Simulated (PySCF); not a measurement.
## Cu(py)(OMe): computed shieldings and shifts

Cu(py)(OMe), C6H8CuNO, point group C1.

Cartesian coordinates in Å; atom numbers follow the order of the lines, from 1:
```xyz
17

Cu    0.418    0.154   -1.426
N     0.215   -0.112    0.431
C    -1.006   -0.181    0.986
C    -1.198   -0.387    2.346
C    -0.084   -0.530    3.170
C     1.183   -0.459    2.596
C     1.290   -0.249    1.227
H    -1.854   -0.065    0.307
H    -2.212   -0.436    2.746
H    -0.202   -0.695    4.244
H     2.087   -0.564    3.198
H     2.266   -0.186    0.741
O     0.734    0.380   -3.164
C    -0.200    0.744   -4.099
H    -1.051    0.029   -4.212
H     0.259    0.815   -5.111
H    -0.673    1.741   -3.921
```

GIAO calculations in PySCF on the PBE0-D3(BJ)/def2-SVP structure: isolated species, non-relativistic, equivalent atoms averaged; basis pcSseg-1 (pcSseg-2 on Cu).

**Question.** Give the isotropic shieldings (ppm) with B3LYP, PBE, PBE0.

**Answer.** 
| atoms | environment | B3LYP | PBE | PBE0 |
| --- | --- | --- | --- | --- |
| Cu1 | Cu bonded to N, O | 364 | -44 | 443 |
| O13 | oxygen bonded to C, Cu | 339.2 | 273.0 | 354.3 |
| N2 | nitrogen bonded to 2 C, Cu | -26.1 | -7.2 | -18.7 |
| C3/C7 | carbon bonded to C, N, H | 23.4 | 29.7 | 28.9 |
| C5 | carbon bonded to 2 C, H | 36.2 | 44.3 | 41.3 |
| C4/C6 | carbon bonded to 2 C, H | 47.7 | 50.2 | 53.4 |
| C14 | carbon bonded to O, 3 H | 117.5 | 116.6 | 124.1 |
| H8/H12 | hydrogen on a carbon bonded to C, N | 22.90 | 23.03 | 22.66 |
| H10 | hydrogen on a carbon bonded to 2 C | 23.76 | 23.98 | 23.47 |
| H9/H11 | hydrogen on a carbon bonded to 2 C | 24.15 | 24.20 | 23.88 |
| H15/H16/H17 | hydrogen on a carbon bonded to O | 27.26 | 26.81 | 27.23 |
| HOMO–LUMO gap (eV) | – | 2.65 | 1.25 | 3.00 |

**Question.** And the chemical shifts, against references computed in the same way?

**Answer.** 
```csv
atoms,"nucleus, reference",B3LYP,PBE,PBE0
O13,"17O, H2O",-5.2,61.6,-19.7
N2,"15N, NH3",289.6,272.3,284.4
C3/C7,"13C, TMS",155.9,150.3,155.5
C5,"13C, TMS",143.1,135.7,143.1
C4/C6,"13C, TMS",131.5,129.8,131.0
C14,"13C, TMS",61.7,63.5,60.3
H8/H12,"1H, TMS",8.48,8.17,8.61
H10,"1H, TMS",7.62,7.21,7.79
H9/H11,"1H, TMS",7.23,7.00,7.39
H15/H16/H17,"1H, TMS",4.12,4.38,4.04
```

**Question.** Which part of the shielding of Cu1 depends on the functional?

**Answer.** Diamagnetic: B3LYP 2408, PBE 2407, PBE0 2408 ppm; paramagnetic: B3LYP -2044, PBE -2451, PBE0 -1966 ppm. The diamagnetic part, set mainly by inner electrons, hardly moves; the paramagnetic part goes with low-lying magnetically allowed excitations and carries the spread.

**Question.** What couplings does PBE/pcJ-1 (pcSseg-1 on Cu) (without the spin–dipole term) give?

**Answer.** 1J(C3,H8) = 177.7, 1J(C4,H9) = 160.3, 1J(C5,H10) = 158.8, 1J(C14,H15) = 125.3, 2J(H15,H16) = -10.6, 2J(N2,H8) = -7.8, 2J(C4,H8) = 6.9, 2J(O13,H15) = -6.1, 2J(C3,H9) = 4.9, 3J(C3,H12) = 9.9, 3J(H9,H10) = 7.9, 3J(C4,H11) = 7.0, 3J(C3,H10) = 6.7, 3J(C5,H8) = 6.7 Hz (averaged over equivalent pairs; isotopes 13C, 1H, 15N, 17O).

Experimental scales use liquid or dissolved standards, which lie at an offset from isolated NH3 (liquid NH3: subtract about 20 ppm) and H2O (liquid H2O: subtract about 36 ppm). Unscaled 15N shifts of sp2 nitrogen come out 20 to 40 ppm too high even then.

Wall-clock times with 17 atoms in the input: B3LYP/pcSseg-1 Cu:pcSseg-2 NMR shielding, 26 s; PBE0/pcSseg-1 Cu:pcSseg-2 NMR shielding, 38 s; PBE/pcSseg-1 Cu:pcSseg-2 NMR shielding, 40 s; PBE/pcJ-1 Cu:pcSseg-1 indirect spin-spin coupling, 43 s. They ran on 2 threads of Intel Xeon 6975P-C. Each time covers all that its run computed. The hosts were shared with other jobs, which can slow a run.
